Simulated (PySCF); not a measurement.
C2H4BFO2. Atoms are numbered in the order given.

```xyz
10

O      1.6486    -1.1612    -0.0507
C      0.3750    -0.7547     0.3435
C     -0.8308    -0.9736    -0.6038
O     -1.3029     0.3973    -0.4834
B     -0.2100     0.7258     0.2507
F      0.1087     1.9393     0.6483
H      2.0137    -0.5168    -0.6635
H      0.1685    -1.2109     1.3266
H     -0.5319    -1.1945    -1.6403
H     -1.6099    -1.6790    -0.2767
```

Geometry optimised at PBE0-D3(BJ)/def2-SVP. The structure was generated by enumeration; whether it is a known compound was not checked. The values are those of a single conformer.

Calculation: M06-2X/def2-TZVP (PySCF).

Gas-phase values at a fixed geometry.

Computed frontier levels, gap, dipole moment and polarisability:
The highest occupied level is -9.46 eV, the lowest empty level is 0.43 eV and the orbital gap comes out as 9.89 eV. The dipole moment is 1.18 D. The quadrupole, principal values (traceless, Buckingham form, about the centre of nuclear charge) comes out as -10.70, 0.95, 9.75 D·Å and the mean static polarisability is 40.5 bohr³ (6.00 Å³). The polarisability, principal values is 36.0, 41.3, 44.3 bohr³.
